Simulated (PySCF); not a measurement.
CH4AlS, SMILES `[Al-]([SH])[CH3]` (charge -1, multiplicity 1)

The numbers are results of PBE0-D3(BJ)/def2-TZVPD run with PySCF, not measurements.

| Property | Value |
|---|---|
| HOMO | -0.04 eV |
| total energy | -680.9276 Ha |
| cost | around 30 core-seconds (rough) |

```xyz
7

C     -1.1249    -0.1041     0.3930
Al     0.4830     1.1550     0.4890
S      1.9224    -0.3726    -0.5661
H     -2.0267     0.3421     0.8287
H     -0.9218    -1.0421     0.9300
H     -1.3533    -0.3738    -0.6484
H      3.0214     0.3954    -0.5391
```
Charge -1, spin multiplicity 1.
